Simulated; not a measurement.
Reactions of C₂H₁₀BNSi (`BN(C)[SiH2]C`).

Isolated molecules relaxed with PBE0-D4/def2-TZVP; ΔE leaves out vibrations. CCSD(T)/CBS adds triple-zeta CCSD(T) − MP2 to the extrapolated MP2 energy (def2 sets, frozen cores). This one scheme is used for every species. Functionals use def2-TZVPP. B3LYP here is the variant with VWN-RPA as its local correlation; programs differ in this. Triplets are unrestricted, without spin–orbit coupling. For As outer-core shells are correlated without core-valence functions, which leaves a few kJ/mol of doubt a bond. Scalar relativity is left out up to krypton. One conformer a species, not always the lowest.

```
                                                            reaction  HF/CBS(def2) (eV)  B3LYP-D4 (eV)  PBE-D4 (eV)  ωB97M-V (eV)  CCSD(T)/CBS(def2) (eV)
                         `BN(C)[SiH2]C` + H–F → `BN(C)[SiH2]F` + CH₄              -1.84          -1.60        -1.45         -1.57                   -1.54
`BN(C)[SiH2]C` + `[AlH2][SiH2]Cl` → `C[SiH2][SiH]([AlH2])Cl` + `BNC`               0.49           0.30         0.11          0.37                    0.35
                  `BN(C)[SiH2]C` → `BN(C)[SiH3]` + `[CH2]` (triplet)               3.41           4.91         5.06          5.03                    5.00
                    `BN(C)[SiH2]C` → `BN[SiH2]C` + `[CH2]` (triplet)               2.58           4.11         4.25          4.19                    4.17
               `BN(C)[SiH2]C` + `CB(C)S` → `CSB(C)C` + `BN(C)[SiH3]`               0.56           0.56         0.55          0.59                    0.57
                           `BN(C)[SiH2]C` + H₂ → `BN(C)[SiH3]` + CH₄              -0.47          -0.25        -0.20         -0.22                   -0.22
               `BN(C)[SiH2]C` + `N[SiH3]` → `C[SiH2]N[SiH3]` + `BNC`              -0.28          -0.23        -0.22         -0.21                   -0.20
                        `BN(C)[SiH2]C` + HCl → `BN(C)[SiH2]Cl` + CH₄              -1.25          -1.16        -1.10         -1.14                   -1.14
                `BN(C)[SiH2]C` + `O[AsH2]` → `C[SiH2][AsH]O` + `BNC`               0.24           0.10        -0.03          0.14                    0.14
                   `BN(C)[SiH2]C` + SiH₄ → `BN(C)[SiH2][SiH3]` + CH₄               0.11          -0.05        -0.15          0.03                   -0.02
```

Largest T1 diagnostic: 0.013, for `BN(C)[SiH2][SiH3]`.

Wall-clock times of runs on species here (2 to 15 atoms): PBE-D4/def2-TZVPP single point (21 runs), 0.1 to 6.5 s each; PBE0-D4/def2-TZVPP single point (21 runs), 0.05 to 9.5 s each; B97M-V/def2-TZVPP single point (18 runs), 0.15 to 18 s each; wB97M-V/def2-TZVPP single point (21 runs), 0.15 to 33 s each; PBE0-D4/def2-TZVP relaxation (21 runs), 0.15 s to 2.6 min each; PBE0-D4/def2-TZVP vibrational analysis (18 runs), 0.15 s to 5.2 min each. They ran on 2 to 4 threads of various AMD EPYC, Arm Neoverse and Intel Xeon processors (where recorded). Some hosts were shared with other jobs. The program was a development build.
